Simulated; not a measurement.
Trial structure: Al2(mu-H)2F4 (intended: bonds 1 Al–Al, 4 Al–F, 4 Al–H), every atom displaced at random, sigma 0.20 A.

```xyz
8

Al     1.2509     0.0413    -0.1685
Al    -1.3812    -0.1899     0.0617
H     -0.0382     1.0873     0.2287
F      2.1454     0.0092     1.2591
F      2.1895     0.2261    -1.4116
H      0.4030    -1.1825    -0.2244
F     -2.1719    -0.1694     1.3914
F     -2.3975     0.1779    -1.1364
```
Charge 0, spin multiplicity 1.

Level of theory: PBE/def2-TZVP, restricted as run.

After 9 energy evaluations the energy has fallen by 131.1 kJ/mol and the intended bonds are there. Against the start, two stretched bridge bonds have shortened: Al2–H3 (1.86 → 1.74 Å), Al2–H6 (2.06 → 1.74 Å). The end point (D2h): minimum.

Final geometry:
Distances (Å): Al1–Al2 2.549, Al1–H3 1.742, Al1–F4 1.652, Al1–F5 1.652, Al1–H6 1.742, Al2–H3 1.742, Al2–H6 1.742, Al2–F7 1.652, Al2–F8 1.652; angles (°): Al2–Al1–H3 43.0, Al2–Al1–F4 117.9, Al2–Al1–F5 117.9, Al2–Al1–H6 43.0, H3–Al1–F4 110.0, H3–Al1–F5 110.0, H3–Al1–H6 85.9, F4–Al1–F5 124.2, F4–Al1–H6 110.0, F5–Al1–H6 110.0, Al1–Al2–H3 43.0, Al1–Al2–H6 43.0, Al1–Al2–F7 117.9, Al1–Al2–F8 117.9, H3–Al2–H6 85.9, H3–Al2–F7 110.0, H3–Al2–F8 110.0, H6–Al2–F7 110.0, H6–Al2–F8 110.0, F7–Al2–F8 124.2, Al1–H3–Al2 94.1, Al1–H6–Al2 94.1.

Bonds are judged by distance (1.2 times the sum of covalent radii, 1.32 for bridging hydrogen, 1.5 where pieces are held stiffly; atoms across a flat four-ring of two O, N, S or halogen bridges, and doubly bridged s-block atoms, are not joined).
